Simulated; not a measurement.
The gradient vanishes at this geometry of GeH3(NH2).

```xyz
7

Ge     0.0000     0.7555     0.0000
H      1.6080     0.7472     0.0000
H      0.0000     2.4102     0.0000
H     -1.6080     0.7472     0.0000
N      0.0000    -1.1729     0.0000
H      0.0000    -1.7436     0.8421
H      0.0000    -1.7436    -0.8421
```
Charge 0, spin multiplicity 1.

### Question
A frequency calculation with PBE/def2-TZVP, restricted follows. What does it show?

### Answer
Saddle of order 3, 2144i, 1901i, 669i cm⁻¹. Modes (cm⁻¹): 2144i, 1901i, 669i, 465, 517, 648 (the lowest ones). The lowest imaginary mode moves mainly H7, H6, H2, H4. Stepping along it and relaxing lowers the energy by 1.58 eV: the bonds are kept, in a shape that is square planar, trans H/H, H/N (that point against this one: Ge–N 1.86 against 1.93 Å; H–Ge–N–H torsions 0/180° against 90°), and the point group is then C2v (first-order saddle, 951i cm⁻¹). Further pushes lead 2.47 eV lower still, to a minimum (same bonds, tetrahedral; Cs).
